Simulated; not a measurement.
Values are calculated unless marked as measured or tabulated.
All-electron atom: Nd2+ in [Xe] 4f4. Code: a radial shooting solver on a logarithmic mesh with Libxc functionals. Model: scalar-relativistic Kohn-Sham, B86b exchange with PBE correlation, spin-unpolarised, spherical densities, finite nucleus; Fermi nuclear charge, rms radius 4.9123 fm.

Local quantities along the radius. ELF = 1/(1 + alpha^2) is the electron localisation function; alpha = (tau - tau_W)/tau_unif compares the Pauli kinetic energy density with that of the uniform gas. tau is taken from the large components.

```
   r/bohr * ELF (the largest magnitude, 0.999, reaches the edge; | marks zero)
 0.001325 |                                                      *
 0.001796 |                                                      *
 0.002415 |                                                      *
 0.003273 |                                                      *
 0.004436 |                                                      *
 0.006011 |                                                      *
 0.008147 |                                                      *
  0.01095 |                                                     *
  0.01485 |                                                   *
  0.02012 |                                          *
  0.02727 |                        *
  0.03695 |                 *
  0.04968 |                            *
  0.06733 |                                        *
  0.09126 |                                   *
   0.1237 |                  *
   0.1676 |                           *
   0.2254 |                                        *
   0.3054 |                           *
   0.4139 |            *
    0.561 |                                      *
   0.7603 |                                  *
     1.03 |               *
    1.385 |                           *
    1.877 |                                     *
    2.544 |                    *
    3.448 | *
    4.674 *
    6.283 *
```

On this mesh the ELF has minima near r = 0.037, 0.12, 0.41, 1.0 bohr, which separate the shells, and maxima near 0.067 (0.74), 0.23 (0.75), 0.65 (0.74), 1.9 (0.69).

The run behind this needed 0.13 s on one thread (processor not recorded).
